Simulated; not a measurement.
All values below come from PBE-D3(BJ)/def2-SVP. All species are isolated molecules in the gas phase.  In the def2 sets, heavy atoms carry core potentials.

Reference species: In22P22H42 nanodot (neutral, multiplicity 1).

The HOMO is -5.33 eV and the HOMO–LUMO gap is 2.51 eV. The LUMO is -2.82 eV and the dipole moment comes out as 21.49 D.

After one change: the HOMO decreases by 0.54 eV; the HOMO–LUMO gap increases by 1.86 eV; the LUMO goes up by 1.32 eV; the dipole moment drops by 18.85 D.

Task: What was changed between the two runs? The new species is one of these.
A) Al22N22H42 nanodot
B) C22Si22H42 nanodot
C) Al22P22H42 nanodot
D) In22Sb22H42 nanodot

Result: B, C22Si22H42 nanodot
